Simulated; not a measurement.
PBE against PBE0 for Mo(O)3. Each level is taken at its own relaxed geometries (where no basis is named, def2-TZVP with def2 ECPs; DFT functionals carry a dispersion term only where D3 is named).

The structure compared is the lowest at PBE0 among those that both levels reach and that pass the checks made (modes over 15 cm⁻¹, clear bonding, no singlet with degenerate open orbitals and, where defined, T1 under 0.022 for singlets or 0.03 for open shells and <S²> within 0.1 of the pure value). Its geometry at PBE0:

```xyz
4

Mo     0.2358    -0.1854    -0.2726
O     -1.1690    -1.1046    -0.0590
O     -0.1534     1.3556    -0.8538
O      1.0867    -0.0656     1.1853
```
Charge 0, spin multiplicity 1.

```
quantity                                                PBE  r2SCAN  B3LYP (VWN5)   PBE0  PBE − PBE0
----------------------------------------------------  -----  ------  ------------  -----  ----------
mean O–Mo bond of the singlet (Å)                     1.717   1.705         1.706  1.692      +0.024
highest mode of the singlet (cm⁻¹)                      979    1016          1013   1046         -67
harmonic zero-point energy of the singlet (kcal/mol)   5.43    5.61          5.56   5.72       -0.29
```

From some starts the two end differently, for example:
- multiplicity 3: PBE gives same bonds, pyramidal, angles summing to 338° (C3v minimum); PBE0 gives same bonds, pyramidal, angles summing to 346° (Cs minimum, +37.6 kcal/mol above the structure compared).

Open shells are unrestricted. Singlets are unrestricted at PBE, r2SCAN, B3LYP (VWN5), PBE0. Only some starts were tried; other isomers or loose complexes may lie lower. Multiplicity 5 is left out (unconverged or unlike at the two levels, or too high above the lowest end found). Modes are matched by rank, not by symmetry. The multiplicity alone is fixed; the levels may sit in different spatial states. 

PBE0 is itself an approximate functional, so these are differences between two approximations. Differences are taken before rounding.
Like structures have the same bonds, angles within 12° and torsions within 30°; open shells and d-metal species must also agree within 0.045 Å and 12 % in the top mode, and such a diatomic may not be both longer by over 0.015 Å and stiffer by over 3 % at one level, to screen out the grossest mismatches of electronic state.
Spin–orbit coupling is left out, which matters for heavy atoms.
Bonds are judged by distance (1.2 times the sum of covalent radii, 1.32 for bridging hydrogen, 1.5 where pieces are held stiffly; atoms across a flat four-ring of two O, N, S or halogen bridges, and doubly bridged s-block atoms, are not joined).
